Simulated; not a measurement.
Consider the ligand exchange at the Si–C bond: `O[SiH2]C#C[SiH3]` + `C[SeH]` → `C[Se][SiH3]` + `C#C[SiH2]O`.

Isolated molecules relaxed with PBE0-D4/def2-TZVP; ΔE leaves out vibrations. CCSD(T)/CBS adds triple-zeta CCSD(T) − MP2 to the extrapolated MP2 energy (def2 sets, frozen cores). Functionals use def2-TZVPP. For Se outer-core shells are correlated without core-valence functions, which leaves a few kJ/mol of doubt a bond. Scalar relativity is left out up to krypton. One conformer a species, not always the lowest.

```tsv
level	ΔE (eV)
B97M-V	-0.19
PBE-QIDH	-0.25
```

Task: What does CCSD(T)/CBS give? (Best estimate.)

Result: the program gave: -0.26 eV. The listed levels differ from it by 0.07, 0.01 eV.

Largest T1 diagnostic among the species: 0.012.

In def2-TZVPP, CCSD(T) changes the Hartree–Fock value by −0.03 eV (the triples alone add −0.00 eV) and MP2 changes it by −0.06 eV. The D4 term adds −0.04 eV with B3LYP and −0.02 eV with PBE0; it sums over pairs of atoms, weighted by their polarisabilities, and B3LYP, whose exchange is more repulsive, gets the larger term. Leaving LDA and LC-ωPBE aside and taking each functional with its dispersion term where it has one, the values spread over 0.08 eV, from PBE0-D4 to B97M-V.

B3LYP here is the variant with VWN-RPA as its local correlation; programs differ in this.

CCSD(T)/CBS has its own doubt, a few kJ/mol and more with outer-core shells, so smaller differences from it don't rank the levels.

Wall times of runs on species here (6 to 11 atoms): LC-wPBE/def2-TZVPP single point, 2.5 s on 2 threads; B97M-V/def2-TZVPP single point (4 runs), 6.5 to 22 s each on 2 to 4 threads; PBE0-D4/def2-TZVP relaxation (4 runs), 9.5 to 36 s each on 2 to 4 threads; PBE0-D4/def2-TZVP vibrational analysis (4 runs), 43 s to 4 min each on 2 to 4 threads. The processor was Arm Neoverse V1 (where recorded). Some hosts were shared, so the times are rough. The program was a development build.
